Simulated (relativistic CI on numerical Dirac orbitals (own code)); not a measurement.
**Calculated levels, Rn²⁶⁺**

These numbers are calculated, not measured: Dirac-Coulomb-Breit CI, separate exchange-only KLI orbitals for each configuration, model QED, unscaled Slater integrals (own radial code, finite nucleus).

CI space (outside the closed core [Kr]): 4d10 4f14, 4d10 4f13 5s, 4d10 4f12 5s2, 4d10 4f13 5p, 4d10 4f12 5s 5p, 4d10 4f12 5p2, 4d10 4f12 5s 5d, 4d10 4f13 5d, 4d10 4f12 5p 5d, 4d9 4f13 5s2, 4d9 4f14 5s, 4d10 4f13 5f, 4d10 4f13 6s, 4d9 4f13 5s 5p, 4d10 4f12 5d2, 4d10 4f13 6p. Levels of other configurations are missing.

```
No.    Configuration  Term  J  E (cm⁻¹)    %  Next component (%)           jj configuration (%)
  1        4d10 4f14    1S  0         0  100                                       closed (100)
  2     4d10 4f13 5s   3F°  4    686328  100                                   4f7/2^7 5s (100)
  3     4d10 4f13 5s   3F°  3    692569   53              47 1F°                4f7/2^7 5s (99)
  4     4d10 4f13 5s   3F°  2    744520  100                           4f5/2^5 4f7/2^8 5s (100)
  5     4d10 4f13 5s   1F°  3    749958   53              47 3F°        4f5/2^5 4f7/2^8 5s (99)
  6     4d10 4f13 5p    3D  3   1141396   59               26 3F            4f7/2^7 5p1/2 (100)
  7     4d10 4f13 5p    3G  4   1146924   44               34 1G            4f7/2^7 5p1/2 (100)
  8     4d10 4f13 5p    3G  3   1201397   76               17 1F    4f5/2^5 4f7/2^8 5p1/2 (100)
  9     4d10 4f13 5p    3F  2   1209594   41               33 1D    4f5/2^5 4f7/2^8 5p1/2 (100)
 10    4d10 4f12 5s2    3H  6   1424669   96                3 1I                   4f7/2^6 (95)
 11    4d10 4f12 5s2    3F  4   1437296   60               35 1G                   4f7/2^6 (99)
 12    4d10 4f12 5s2    1D  2   1473684   48               36 3F                   4f7/2^6 (89)
 13    4d10 4f12 5s2    3H  5   1479416   99  1 4d10 4f12 5p2 3H           4f5/2^5 4f7/2^7 (99)
 14    4d10 4f12 5s2    3F  4   1492471   34               34 3H           4f5/2^5 4f7/2^7 (97)
 15    4d10 4f12 5s2    3F  3   1496192   99  1 4d10 4f12 5p2 3F           4f5/2^5 4f7/2^7 (99)
 16     4d10 4f13 5p    3G  5   1516548  100                                4f7/2^7 5p3/2 (100)
 17     4d10 4f13 5p    1D  2   1518004   50               49 3D             4f7/2^7 5p3/2 (97)
 18     4d10 4f13 5p    1F  3   1528517   43               37 3D             4f7/2^7 5p3/2 (99)
 19    4d10 4f12 5s2    3P  2   1530885   55               42 3F           4f5/2^5 4f7/2^7 (76)
 20    4d10 4f12 5s2    3P  0   1533246   77               22 1S                   4f7/2^6 (86)
 21     4d10 4f13 5p    3F  4   1538872   72               25 1G            4f7/2^7 5p3/2 (100)
 22    4d10 4f12 5s2    1I  6   1543279   96                3 3H           4f5/2^5 4f7/2^7 (95)
 23    4d10 4f12 5s2    3H  4   1544713   61               33 1G           4f5/2^4 4f7/2^8 (97)
 24    4d10 4f12 5s2    3P  1   1555909   99  1 4d10 4f12 5p2 3P           4f5/2^5 4f7/2^7 (99)
 25     4d10 4f13 5p    3D  1   1562706  100                        4f5/2^5 4f7/2^8 5p3/2 (100)
 26     4d10 4f13 5p    3G  4   1579625   53               41 1G    4f5/2^5 4f7/2^8 5p3/2 (100)
 27    4d10 4f12 5s2    1D  2   1584314   49               29 3P           4f5/2^4 4f7/2^8 (85)
 28     4d10 4f13 5p    3F  2   1587770   58               25 3D     4f5/2^5 4f7/2^8 5p3/2 (97)
 29     4d10 4f13 5p    3F  3   1595373   49               27 1F    4f5/2^5 4f7/2^8 5p3/2 (100)
 30    4d10 4f12 5s2    1S  0   1675656   77               22 3P           4f5/2^4 4f7/2^8 (86)
 31  4d10 4f12 5s 5p   5G°  6   1826264   45              20 5H°          4f7/2^6 5s 5p1/2 (95)
 32  4d10 4f12 5s 5p   5D°  4   1840508   21              20 3G°          4f7/2^6 5s 5p1/2 (99)
 33  4d10 4f12 5s 5p   3I°  7   1861089   41              29 5H°          4f7/2^6 5s 5p1/2 (93)
 34  4d10 4f12 5s 5p   3I°  6   1861347   28              21 5G°          4f7/2^6 5s 5p1/2 (92)
 35  4d10 4f12 5s 5p   3G°  5   1863694   28              25 5G°          4f7/2^6 5s 5p1/2 (86)
 36  4d10 4f12 5s 5p   3G°  5   1873905   33              18 5F°          4f7/2^6 5s 5p1/2 (93)
 37  4d10 4f12 5s 5p   3F°  3   1874743   25              21 3G°          4f7/2^6 5s 5p1/2 (94)
 38  4d10 4f12 5s 5p   3H°  4   1875321   24              20 3F°          4f7/2^6 5s 5p1/2 (95)
 39  4d10 4f12 5s 5p   3F°  2   1877457   27              25 3D°          4f7/2^6 5s 5p1/2 (88)
 40  4d10 4f12 5s 5p   3G°  5   1886842   27              25 5I°  4f5/2^5 4f7/2^7 5s 5p1/2 (88)
 41  4d10 4f12 5s 5p   3G°  4   1895576   23              16 5G°  4f5/2^5 4f7/2^7 5s 5p1/2 (95)
 42  4d10 4f12 5s 5p   5G°  3   1898608   38              21 5F°  4f5/2^5 4f7/2^7 5s 5p1/2 (89)
 43  4d10 4f12 5s 5p   3D°  1   1906177   47              21 5F°          4f7/2^6 5s 5p1/2 (83)
 44  4d10 4f12 5s 5p   3F°  2   1911631   23              19 3P°          4f7/2^6 5s 5p1/2 (84)
 45  4d10 4f12 5s 5p   3D°  3   1913436   25              24 3F°          4f7/2^6 5s 5p1/2 (83)
 46  4d10 4f12 5s 5p   3G°  5   1916559   21              21 5G°  4f5/2^5 4f7/2^7 5s 5p1/2 (95)
 47  4d10 4f12 5s 5p   5I°  6   1918970   31              23 3I°  4f5/2^5 4f7/2^7 5s 5p1/2 (96)
 48  4d10 4f12 5s 5p   3G°  4   1924340   23              20 3H°  4f5/2^5 4f7/2^7 5s 5p1/2 (97)
 49  4d10 4f12 5s 5p   5F°  2   1926779   29              21 5D°  4f5/2^5 4f7/2^7 5s 5p1/2 (85)
 50  4d10 4f12 5s 5p   5I°  4   1930096   24              19 3F°  4f5/2^5 4f7/2^7 5s 5p1/2 (87)
 51  4d10 4f12 5s 5p   3G°  5   1932818   25              23 3H°  4f5/2^5 4f7/2^7 5s 5p1/2 (97)
 52  4d10 4f12 5s 5p   3G°  3   1936091   27              18 3D°  4f5/2^5 4f7/2^7 5s 5p1/2 (95)
 53  4d10 4f12 5s 5p   5D°  0   1936311   52              44 3P°          4f7/2^6 5s 5p1/2 (85)
 54  4d10 4f12 5s 5p   5G°  4   1936858   32              24 3F°  4f5/2^5 4f7/2^7 5s 5p1/2 (97)
 55  4d10 4f12 5s 5p   3G°  3   1937247   30              21 3F°  4f5/2^5 4f7/2^7 5s 5p1/2 (95)
 56  4d10 4f12 5s 5p   3F°  2   1946136   32              24 1D°  4f5/2^5 4f7/2^7 5s 5p1/2 (90)
 57  4d10 4f12 5s 5p   3K°  6   1949548   44              27 3I°  4f5/2^5 4f7/2^7 5s 5p1/2 (96)
 58  4d10 4f12 5s 5p   3H°  4   1952118   39              25 5I°  4f5/2^4 4f7/2^8 5s 5p1/2 (88)
 59  4d10 4f12 5s 5p   5D°  1   1953387   51              28 5P°  4f5/2^5 4f7/2^7 5s 5p1/2 (92)
 60  4d10 4f12 5s 5p   3P°  1   1968079   31              22 5D°          4f7/2^6 5s 5p1/2 (70)
 61  4d10 4f12 5s 5p   5G°  2   1969895   23              18 3D°  4f5/2^5 4f7/2^7 5s 5p1/2 (63)
 62  4d10 4f12 5s 5p   3D°  3   1970410   23              21 5D°  4f5/2^5 4f7/2^7 5s 5p1/2 (83)
 63  4d10 4f12 5s 5p   3P°  1   1976555   29              18 3S°  4f5/2^5 4f7/2^7 5s 5p1/2 (66)
 64  4d10 4f12 5s 5p   3H°  6   1977611   44              33 3K°  4f5/2^5 4f7/2^7 5s 5p1/2 (93)
 65  4d10 4f12 5s 5p   3K°  7   1983333   47              28 3I°  4f5/2^5 4f7/2^7 5s 5p1/2 (93)
 66  4d10 4f12 5s 5p   3I°  5   1984435   35              27 3H°  4f5/2^4 4f7/2^8 5s 5p1/2 (82)
 67  4d10 4f12 5s 5p   3I°  5   1988510   36              32 3H°  4f5/2^5 4f7/2^7 5s 5p1/2 (81)
 68  4d10 4f12 5s 5p   3H°  4   1988744   21              20 3G°  4f5/2^4 4f7/2^8 5s 5p1/2 (95)
 69  4d10 4f12 5s 5p   3G°  3   1991266   39              26 5H°  4f5/2^4 4f7/2^8 5s 5p1/2 (94)
 70  4d10 4f12 5s 5p   5D°  2   1992036   29              27 3D°  4f5/2^4 4f7/2^8 5s 5p1/2 (54)
```

Energies count from the lowest computed level; ° marks odd parity. Filled j subshells are mostly left out of the jj labels.

The mean weight of the leading LS term, summed over parents, in these 70 levels is 48 %, and that of the leading jj configuration (from the same eigenvectors) 92 %, so jj coupling describes them better and the LS labels are nominal.

At this charge transitions that keep the count of f electrons are usually good to a few per cent. Terms inside the open d or f shell come out 10 to 20 % too wide with unscaled integrals. Levels that differ in their count of f electrons can be misplaced by several ten thousand cm⁻¹, since the correlation energy of f electrons is missing or only estimated; rates across such gaps can be off by orders of magnitude.

LS names give the leading component of a level, which can be under half, so a name can repeat, a term be missing and a line seem to break the LS rules.

The run behind this took 2 s (wall time) on one thread (processor not recorded).
